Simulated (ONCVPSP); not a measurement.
**Reading a pseudo-wave (neptunium)**

Columns: radius, all-electron u(r) and pseudo u(r) of the 6d shell (level -2.84 eV) of neptunium in the configuration [Xe] 4f14 5d10 5f4 6s2 6p6 6d1 7s1.5 7p0.5; PBE, scalar-relativistic, ONCV scheme, ONCVPSP 4.0.1.

```
r (bohr)  all-electron  pseudo
   0.200        0.1110  0.0018
   0.400        0.0123  0.0140
   0.600       -0.2481  0.0446
   0.800       -0.2264  0.0978
   1.000       -0.0484  0.1721
   1.200        0.1546  0.2611
   1.400        0.3259  0.3553
   1.600        0.4513  0.4444
   1.800        0.5337  0.5197
   2.000        0.5811  0.5752
   2.200        0.6025  0.6078
   2.400        0.6054  0.6180
   2.600        0.5958  0.6096
   2.800        0.5779  0.5885
   3.000        0.5549  0.5608
   3.200        0.5288  0.5312
   3.400        0.5012  0.5018
   3.600        0.4730  0.4730
   3.800        0.4447  0.4447
   4.000        0.4168  0.4167
   4.200        0.3895  0.3895
   4.400        0.3631  0.3631
   4.600        0.3378  0.3378
   4.800        0.3136  0.3136
   5.000        0.2906  0.2906
   5.200        0.2689  0.2689
```

Q: How many radial nodes do the two functions have?

A: The all-electron 6d function has n − l − 1 = 3 (the table is too coarse to show those close to the nucleus); the pseudo-wave has 0, since the states of the same l below it are removed with the core.

Q: At about which radius was the pseudo-wave matched?

A: 4.00 bohr. The columns agree to 0.0005 from 3.60 bohr on; several derivatives are matched, so the curves merge somewhat inside the radius.

Q: Where does each function peak?

A: Outermost all-electron maximum near 2.40 bohr, pseudo maximum near 2.40 bohr (to the table’s step).

Q: Is the pseudo-wave norm-conserving?

A: Yes: the ONCV scheme keeps the norm inside the radius equal to the all-electron one, which fixes the energy derivative of the logarithmic derivative at the level.

Cost: the ONCVPSP run behind this took 5.6 s of wall time on one thread (processor not recorded).
